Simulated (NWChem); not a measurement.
Species: C$_{2}$H$_{9}$AlO; SMILES of its parts COC.[AlH3]

```xyz
13

Al    -0.1972     1.5292    -0.0584
H     -1.6963     1.6986     0.5124
H      1.0498     2.0588     0.8168
H     -0.0191     1.5299    -1.6665
C      1.3345    -1.0129     0.1360
O      0.0236    -0.4523     0.2941
C     -1.0351    -1.3238    -0.1267
H      1.5447    -1.2220    -0.9353
H      2.0498    -0.2629     0.5195
H      1.4113    -1.9488     0.7272
H     -0.9964    -2.2647     0.4603
H     -0.9493    -1.5491    -1.2117
H     -1.9832    -0.7919     0.0725
```
Atoms are numbered in this order, from 1.

All runs: NWChem. Pople sets run with spherical d functions. Coordinates come from a PBE-D3(BJ)/def2-SVP optimisation. B3LYP is NWChem's, with the RPA form of VWN correlation. Atomic charges in e: unrestrained fits to the electrostatic potential beside Mulliken populations; buried atoms are poorly determined by the fit.

For level B3LYP/def2-SVP:

```
Item          Value
------------  -----
Mulliken Al1   0.46
Mulliken C5    0.17
Mulliken O6   -0.46
Mulliken C7    0.17
```

### Question
How do the values read with level Hartree-Fock/6-31G* instead?

### Answer
| Quantity | Result |
|---|---|
| Mulliken Al1 | 0.59 |
| Mulliken C5 | -0.18 |
| Mulliken O6 | -0.72 |
| Mulliken C7 | -0.18 |
